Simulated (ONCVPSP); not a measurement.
## Cutoff test, protactinium (Pa), ONCV

ONCVPSP 4.0.1 input, shortened (lines: element, Z, core and valence counts, functional; n l f; lmax; l rc ep ncon nbas qcut; lloc lpopt rc5 dvloc0; l nproj debl; icmod fcfact rcfact), LDA (Perdew-Zunger), scalar-relativistic:

```
  Pa 91.00   12    6        3      upf
    1    0    2.00
    2    0    2.00
    2    1    6.00
    3    0    2.00
    3    1    6.00
    3    2   10.00
    4    0    2.00
    4    1    6.00
    4    2   10.00
    4    3   14.00
    5    0    2.00
    5    1    6.00
    5    2   10.00
    5    3    2.00
    6    0    2.00
    6    1    6.00
    6    2    1.50
    7    0    1.50
    3
    0    2.60    0.00    4    7    4.40
    1    3.10    0.00    4    8    4.90
    2    1.50    0.00    3    8    9.40
    3    1.45    0.00    3    7    8.20
    4    3    1.35    1.00
    0    2    3.70
    1    2    3.70
    2    3    3.70
    3    3    3.80
    1    0.30    0.00
```

Problem. For each optimised wave give the share of its norm inside rc, the residual kinetic energy above qcut (Ha) and the cutoffs (Ha) for errors of 10, 1, 0.1 and 0.01 mHa per electron.

Solution.

| wave | norm inside rc | residual KE | 10 mHa | 1 mHa | 0.1 mHa | 0.01 mHa |
| --- | --- | --- | --- | --- | --- | --- |
| 6s | 0.975 | 1.3e-05 | 4.3 | 6.8 | 8.5 | 10.1 |
| 7s | 0.107 | 3.4e-05 | 2.6 | 6.8 | 8.9 | 14.8 |
| 6p | 0.957 | 1.4e-08 | 3.5 | 4.6 | 5.5 | 7.5 |
| p projector 2 | 0.138 | 1.8e-05 | 5.4 | 7.2 | 9.8 | 16.9 |
| 5d | 0.955 | 8.6e-06 | 30.3 | 35.8 | 40.0 | 44.4 |
| 6d | 0.043 | 3.2e-06 | 24.8 | 32.1 | 37.6 | 42.3 |
| d projector 3 | 0.086 | 3.0e-05 | 29.8 | 36.6 | 41.9 | 49.7 |
| 5f | 0.516 | 1.8e-03 | 28.9 | 42.7 | 112.1 | not reached |
| f projector 2 | 0.097 | 8.9e-03 | 33.3 | 59.1 | 128.3 | 176.9 |
| f projector 3 | 0.103 | 4.2e-02 | 38.6 | 65.8 | 170.0 | 279.0 |

The occupied waves need 43 Ha and 112 Ha for 1 and 0.1 mHa. Note: no bound ghost flagged; GHOST(+) flagged for p at 98.0 eV. 4 of 4 tests not solved or not reliable.

Time and hardware: the ONCVPSP run behind this took 5.2 s on one thread (processor not recorded).
